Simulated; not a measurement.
Species: Lr XI. Configuration: [Xe] 4f14 5d10 5f7 6s1 6p6 7p1 (not the ground configuration).

All-electron calculation, scalar-relativistic Kohn-Sham, PBE, spin-unpolarised, spherical densities, finite nucleus; Fermi nuclear charge, rms radius 5.95 fm (estimated from 0.836 A^(1/3) + 0.57 fm). Program: a radial shooting solver on a logarithmic mesh with Libxc functionals.

Energy parts (hartree):
| part | energy |
|---|---|
| total | -37457.9196 |
| kinetic | 46571.7494 |
| electron-nucleus | -96483.4850 |
| Hartree | 13027.1943 |
| exchange-correlation | -573.3783 |

Orbitals (lengths in bohr, moments of r in powers of bohr; <r^-3> diverges for s and p1/2):
[
 {"orbital": "1s", "occ.": "2", "eigenvalue (hartree)": "-5657.393", "<r^-3>": "-"},
 {"orbital": "2s", "occ.": "2", "eigenvalue (hartree)": "-1112.909", "<r^-3>": "-"},
 {"orbital": "2p", "occ.": "6", "eigenvalue (hartree)": "-883.0846", "<r^-3>": "78110"},
 {"orbital": "3s", "occ.": "2", "eigenvalue (hartree)": "-296.2670", "<r^-3>": "-"},
 {"orbital": "3p", "occ.": "6", "eigenvalue (hartree)": "-234.0375", "<r^-3>": "19830"},
 {"orbital": "3d", "occ.": "10", "eigenvalue (hartree)": "-189.2651", "<r^-3>": "1955"},
 {"orbital": "4s", "occ.": "2", "eigenvalue (hartree)": "-85.58011", "<r^-3>": "-"},
 {"orbital": "4p", "occ.": "6", "eigenvalue (hartree)": "-65.34025", "<r^-3>": "5537"},
 {"orbital": "4d", "occ.": "10", "eigenvalue (hartree)": "-48.26909", "<r^-3>": "508.7"},
 {"orbital": "4f", "occ.": "14", "eigenvalue (hartree)": "-31.36577", "<r^-3>": "118.3"},
 {"orbital": "5s", "occ.": "2", "eigenvalue (hartree)": "-25.49681", "<r^-3>": "-"},
 {"orbital": "5p", "occ.": "6", "eigenvalue (hartree)": "-18.86527", "<r^-3>": "1503"},
 {"orbital": "5d", "occ.": "10", "eigenvalue (hartree)": "-12.80389", "<r^-3>": "121.2"},
 {"orbital": "5f", "occ.": "7", "eigenvalue (hartree)": "-7.06269", "<r^-3>": "20.17"},
 {"orbital": "6s", "occ.": "1", "eigenvalue (hartree)": "-8.75109", "<r^-3>": "-"},
 {"orbital": "6p", "occ.": "6", "eigenvalue (hartree)": "-6.75839", "<r^-3>": "367.5"},
 {"orbital": "6d", "occ.": "0", "eigenvalue (hartree)": "-4.86922", "<r^-3>": "26.60"},
 {"orbital": "7s", "occ.": "0", "eigenvalue (hartree)": "-4.19226", "<r^-3>": "-"},
 {"orbital": "7p", "occ.": "1", "eigenvalue (hartree)": "-3.47269", "<r^-3>": "124.9"}
]

The highest occupied level is 7p at -94.497 eV. The configuration is held as typed, so some empty levels lie below it. The electron density at the nucleus is 1.782e+07 e/bohr^3 (large components only). The density falls to 0.001 e/bohr^3 at r = 3.36 bohr. Summed over all electrons, <r^2> = 34.35 bohr^2, which gives a Langevin (diamagnetic) susceptibility term of -27.2 x 10^-6 cm^3/mol.

Cost: the calculation behind this took 0.18 s of wall time on one thread (processor not recorded).
